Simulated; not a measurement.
PBE against PBE0 for Cl2GeH, multiplicity 2. Each level is taken at its own relaxed geometries (where no basis is named, def2-TZVP; DFT functionals carry a dispersion term only where D3 is named).

The structure compared is the lowest at PBE0 among those that both levels reach and that pass the checks made (modes over 15 cm⁻¹, clear bonding, no singlet with degenerate open orbitals and, where defined, T1 under 0.022 for singlets or 0.03 for open shells and <S²> within 0.1 of the pure value). Its geometry at PBE0:

```xyz
4

Cl    -0.7990    -1.7836    -0.1340
Ge     0.1644     0.0251     0.5207
Cl    -0.9417     1.6985    -0.2569
H      1.5765     0.0600    -0.1297
```
Charge 0, spin multiplicity 2.

```csv
quantity,PBE,PBE0,PBE − PBE0
mean Cl–Ge bond (Å),2.178,2.151,+0.026
mean Ge–H bond (Å),1.575,1.555,+0.020
highest mode (cm⁻¹),1910,2028,-118
harmonic zero-point energy (kcal/mol),5.69,6.05,-0.36
```

The ab initio and DFT runs are unrestricted. Only some starts were tried; other isomers or loose complexes may lie lower. Modes are matched by rank, not by symmetry. 

PBE0 is itself an approximate functional, so these are differences between two approximations. Differences are taken before rounding.
Like structures have the same bonds, angles within 12° and torsions within 30°; open shells and d-metal species must also agree within 0.045 Å and 12 % in the top mode, and such a diatomic may not be both longer by over 0.015 Å and stiffer by over 3 % at one level, to screen out the grossest mismatches of electronic state.
Bonds are judged by distance (1.2 times the sum of covalent radii, 1.32 for bridging hydrogen, 1.5 where pieces are held stiffly; atoms across a flat four-ring of two O, N, S or halogen bridges, and doubly bridged s-block atoms, are not joined).
